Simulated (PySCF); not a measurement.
Correlation energy of Rn⁴⁰⁺ (radon, charge +40)

Starting occupation: [Kr] 4d10. Calculation: PySCF 2.14, in an even-tempered Gaussian basis (16 s from 4.8 bohr⁻², ratio 2.8; 14 p from 6.2 bohr⁻², ratio 2.8; 9 d from 6.2 bohr⁻², ratio 2.8; 3 f from 29 bohr⁻², ratio 3); X2C-1e with screened-nucleus spin-orbit coupling, Gaussian nucleus. Frozen: [Ar] 3d10; 18 electrons correlated; the 90 highest virtual spinors left out.

MP2 pair energies summed by pair of shells (mhartree):

```tsv
pair	energy	share (%)
4d3/2-4d5/2	-106.48	28.1
4d5/2-4d5/2	-75.53	19.9
4d3/2-4d3/2	-35.65	9.4
4d5/2-4p3/2	-32.37	8.5
4d3/2-4p3/2	-22.46	5.9
4d5/2-4s1/2	-18.27	4.8
4d5/2-4p1/2	-17.28	4.6
4p1/2-4p3/2	-14.42	3.8
4p3/2-4p3/2	-13.60	3.6
4d3/2-4s1/2	-12.32	3.3
4d3/2-4p1/2	-10.84	2.9
4p3/2-4s1/2	-8.34	2.2
4p1/2-4s1/2	-4.40	1.2
4p1/2-4p1/2	-4.15	1.1
4s1/2-4s1/2	-2.89	0.8
```

Total MP2 correlation energy: -379.01 mhartree.

At this charge the one-electron X2C treatment keeps the bare 1/r₁₂, with no two-electron picture change or Breit term. The effect here is smaller than on the frozen 1s shell.
